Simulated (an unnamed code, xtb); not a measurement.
One start relaxed at several levels (xtb for GFN2-xTB, else the unnamed code in def2-TZVP; the unnamed code runs unrestricted): H3O4Si (intended: SMILES [O][Si](O)(O)O), torsions set: O3-Si2-O4-H7 = 180 deg, O3-Si2-O5-H8 = 0 deg.

```xyz
8

O     -0.4793    -0.0764     1.8046
Si    -0.1178    -0.1043     0.2589
O      0.8401    -1.2863    -0.2813
O     -1.2847     0.1192    -0.8362
O      0.7882     1.2852     0.4157
H      0.4867    -1.9494    -0.8663
H     -1.9461     0.7869    -0.6771
H      1.7132     1.2250     0.1820
```
Charge 0, spin multiplicity 2.

Bonds are judged by distance (1.2 times the sum of covalent radii, 1.32 for bridging hydrogen, 1.5 where pieces are held stiffly; atoms across a flat four-ring of two O, N, S or halogen bridges, and doubly bridged s-block atoms, are not joined).

The multiplicity alone is fixed; the levels may sit in different spatial states.

```
level     first stationary point  lowering from it (kcal/mol)  final structure  point group  O–Si bonds (Å)   O–H bonds (Å)  lowest mode (cm⁻¹)  rough cost (core-s, shared machine)
--------  ----------------------  ---------------------------  ---------------  -----------  --------------  --------------  ------------------  -----------------------------------
GFN2-xTB                 minimum                          0.0       same bonds           C1  1.583 to 1.676  0.953 to 0.956                 155                                    -
PBE                      minimum                          0.0       same bonds           C1  1.643 to 1.664  0.970 to 0.972                 125                                  200
PBE0                     minimum                          0.0       same bonds           C1  1.622 to 1.656  0.958 to 0.959                 133                                  500
```

GFN2-xTB: This xTB method has no spin polarisation; the multiplicity only sets the occupations.
PBE, PBE0: At the end point <S²> = 0.75.
